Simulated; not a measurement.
Species: No17+. Configuration: [Hg] 5f5.

Calculated with a radial shooting solver on a logarithmic mesh with Libxc functionals: scalar-relativistic Kohn-Sham, PBE, spin-polarised, spherical densities, finite nucleus; open shells are filled with parallel spins first (spin-orbit coupling, left out, can overturn this in heavy ions); Fermi nuclear charge, rms radius 5.9 fm (estimated from 0.836 A^(1/3) + 0.57 fm).

Energy parts (hartree):
total: -36451.1080
kinetic: 45068.0801
electron-nucleus: -93176.4028
Hartree: 12214.2108
exchange-correlation: -556.9961

Orbitals (lengths in bohr, moments of r in powers of bohr; <r^-3> diverges for s and p1/2; r(90%) holds 90 % of the orbital's charge):
| orbital | occ. | eigenvalue (hartree) | <r^4> | <r> | <r^-3> | r(90%) |
|---|---|---|---|---|---|---|
| 1s down | 1 | -5523.487 | 1.106e-07 | 0.01161 | - | 0.0218 |
| 1s up | 1 | -5523.486 | 1.106e-07 | 0.01161 | - | 0.0218 |
| 2s up | 1 | -1086.922 | 0.00001432 | 0.04870 | - | 0.0765 |
| 2s down | 1 | -1086.921 | 0.00001432 | 0.04870 | - | 0.0765 |
| 2p up | 3 | -868.0261 | 0.00001473 | 0.04692 | 74710 | 0.0770 |
| 2p down | 3 | -868.0246 | 0.00001473 | 0.04692 | 74710 | 0.0770 |
| 3s up | 1 | -293.0000 | 0.0005036 | 0.1261 | - | 0.186 |
| 3s down | 1 | -292.9547 | 0.0005035 | 0.1261 | - | 0.186 |
| 3p up | 3 | -233.6115 | 0.0006583 | 0.1328 | 18890 | 0.199 |
| 3p down | 3 | -233.5628 | 0.0006582 | 0.1328 | 18900 | 0.199 |
| 3d up | 5 | -190.1116 | 0.0005173 | 0.1216 | 1885 | 0.188 |
| 3d down | 5 | -190.0729 | 0.0005171 | 0.1216 | 1886 | 0.188 |
| 4s up | 1 | -88.46569 | 0.009639 | 0.2700 | - | 0.386 |
| 4s down | 1 | -88.43822 | 0.009639 | 0.2700 | - | 0.386 |
| 4p up | 3 | -69.12209 | 0.01422 | 0.2955 | 5259 | 0.426 |
| 4p down | 3 | -69.09930 | 0.01421 | 0.2955 | 5257 | 0.426 |
| 4d up | 5 | -52.53229 | 0.01735 | 0.3050 | 488.5 | 0.449 |
| 4d down | 5 | -52.50602 | 0.01731 | 0.3050 | 488.4 | 0.449 |
| 4f up | 7 | -36.01474 | 0.01701 | 0.2934 | 113.6 | 0.449 |
| 4f down | 7 | -35.97202 | 0.01695 | 0.2933 | 113.6 | 0.448 |
| 5s up | 1 | -30.31141 | 0.1471 | 0.5407 | - | 0.759 |
| 5s down | 1 | -30.17824 | 0.1459 | 0.5395 | - | 0.758 |
| 5p up | 3 | -23.94675 | 0.2402 | 0.6091 | 1436 | 0.860 |
| 5p down | 3 | -23.78225 | 0.2386 | 0.6078 | 1447 | 0.858 |
| 5d up | 5 | -18.00491 | 0.3922 | 0.6818 | 119.4 | 0.975 |
| 5d down | 5 | -17.82221 | 0.3911 | 0.6807 | 120.2 | 0.975 |
| 6s up | 1 | -13.51802 | 1.801 | 1.023 | - | 1.42 |
| 6s down | 1 | -13.35974 | 1.835 | 1.028 | - | 1.42 |
| 5f up | 5 | -12.25870 | 0.7726 | 0.7926 | 21.47 | 1.16 |
| 5f down | 0 | -12.07074 | 0.7828 | 0.7936 | 21.53 | 1.17 |
| 6p up | 0 | -11.31265 | 2.964 | 1.158 | 440.7 | 1.60 |
| 6p down | 0 | -11.18554 | 3.033 | 1.165 | 431.2 | 1.61 |
| 6d up | 0 | -9.10236 | 5.137 | 1.325 | 36.97 | 1.84 |
| 6d down | 0 | -9.00749 | 5.270 | 1.334 | 36.09 | 1.85 |
| 7s up | 0 | -7.76609 | 13.46 | 1.703 | - | 2.33 |
| 7s down | 0 | -7.70268 | 13.72 | 1.710 | - | 2.34 |

The highest occupied level is 5f up at -333.58 eV. Spin moment in Bohr magnetons: 5.

Timing: the run behind this took 0.29 s of wall time on one thread (processor not recorded).
